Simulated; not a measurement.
A set of 12 reactions (ligand exchange), with CCSD(T)/CBS values in kJ/mol:

| reaction | ΔE |
| --- | --- |
| `[SiH3]NC(Cl)=[Se]` + `CCSS` → `CCSS[SiH3]` + `NC(Cl)=[Se]` | -10.3 |
| `CB[Si](F)(F)F` + `O[SiH2]F` → `CBO[SiH2]F` + `F[SiH](F)F` | -160.7 |
| `BB1CN1` + `CN[SiH2]N` → `BN[SiH2]NC` + `B1CN1` | -142.2 |
| `C[NH][SnH3]` + `O=CO` → `O=C[O][SnH3]` + CH₃NH₂ | -59.9 |
| `F[C@H]1O[C@H]1[SiH3]` + `ClB[SeH]` → `[SiH3][Se]BCl` + `FC1CO1` | -68.1 |
| `CB[Si](F)(F)F` + `O[SiH](O)O` → `O[SiH](O)O[Si](F)(F)F` + `BC` | -151.5 |
| `C=[N][AlH][SiH3]` + `S[SiH2]Cl` → `[SiH3]S[SiH2]Cl` + `C=[N][AlH2]` | -54.0 |
| `NB[SiH2]Cl` + `N=C=O` → `O=C=N[SiH2]Cl` + `BN` | -109.8 |
| `F/C=C/[S][AlH2]` + `C=C=C=N` → `C=C=C=[N][AlH2]` + `F/C=C\S` | -8.7 |
| `[CH3][SnH2][SiH3]` + `[OH][In]([Cl])[Cl]` → `[SiH3][O][In]([Cl])[Cl]` + `[CH3][SnH3]` | -69.3 |
| `[SnH3][SiH]1CO1` + HI → `I[SiH]1CO1` + `[SnH4]` | -61.3 |
| `O[SiH2]OC=S` + `SS` → `O[SiH2]SS` + `OC=S` | 33.3 |

Computed with an electronic-structure code on PBE0-D4/def2-TZVP structures; ΔE is electronic, products minus reactants. CCSD(T)/CBS is the MP2 limit (def2-TZVPP, def2-QZVPP) plus CCSD(T) − MP2 in def2-TZVPP, frozen cores. This one scheme is used for every species. Double bonds are as drawn, so ΔE can hold a change between cis and trans. DFT in def2-TZVPP. B3LYP here is the variant with VWN-RPA as its local correlation; programs differ in this. def2 core potentials past Kr. For I, In, Se, Sn outer-core shells are correlated without core-valence functions, which leaves a few kJ/mol of doubt a bond. Scalar relativity is left out up to krypton. Each species was taken in one conformer, which may not be the lowest.

(1) Give the mean, mean absolute and largest difference (level minus CCSD(T)/CBS, kJ/mol) for: PBE0-D4, B3LYP-D4, ωB97X-V, ωB97M-V, B2PLYP, r2SCAN, B3LYP, HF/def2-TZVPP, CCSD/def2-TZVPP, CCSD(T)/def2-TZVPP, HF/def2-QZVPP, MP2/def2-QZVPP, SCS-MP2/def2-QZVPP, HF/CBS(def2). (An estimate is asked.)

The largest T1 diagnostic in the set is 0.018, for `N=C=O` (customary mark 0.02).

CCSD(T)/CBS is a level of theory with its own doubt, and the functionals carry their triple-zeta basis error, so these figures describe this set and don't rank the functionals.

## Answers

(1) Computed: 
| level | mean | mean absolute | largest |
| --- | --- | --- | --- |
| PBE0-D4 | 4.7 | 8.2 | 14.9 |
| B3LYP-D4 | -0.1 | 2.9 | -16.2 |
| ωB97X-V | 1.4 | 2.4 | 7.1 |
| ωB97M-V | -0.7 | 2.1 | -4.5 |
| B2PLYP | -1.4 | 3.5 | -15.0 |
| r2SCAN | 1.3 | 4.2 | 9.4 |
| B3LYP | 1.2 | 4.9 | -21.0 |
| HF/def2-TZVPP | -9.4 | 13.7 | -30.3 |
| CCSD/def2-TZVPP | 0.0 | 4.1 | -7.8 |
| CCSD(T)/def2-TZVPP | 0.7 | 2.5 | 4.6 |
| HF/def2-QZVPP | -10.2 | 14.9 | -32.6 |
| MP2/def2-QZVPP | -4.7 | 5.2 | -11.5 |
| SCS-MP2/def2-QZVPP | -4.7 | 6.2 | -11.0 |
| HF/CBS(def2) | -10.3 | 15.1 | -33.0 |

Wall times of runs on species here (2 to 14 atoms): PBE0-D4/def2-TZVPP single point (47 runs), 0.35 to 12 s each on 2 to 4 threads, plus one NVIDIA H100 GPU for one of the runs; wB97X-V/def2-TZVPP single point (47 runs), 0.9 to 22 s each on 2 to 4 threads, plus one NVIDIA H100 GPU for one of the runs; CCSD(T)/def2-QZVPP single point (10 runs), 2.6 s to 8.6 min each on 2 threads, plus one NVIDIA H100 GPU for 3 of the runs; PBE0-D4/def2-TZVP vibrational analysis (41 runs), 3.6 s to 9.5 min each on 2 to 4 threads, plus one NVIDIA H100 GPU for one of the runs. They ran on various AMD EPYC, Arm Neoverse and Intel Xeon processors (where recorded). Some hosts and some GPUs were shared, and the program was a development build.
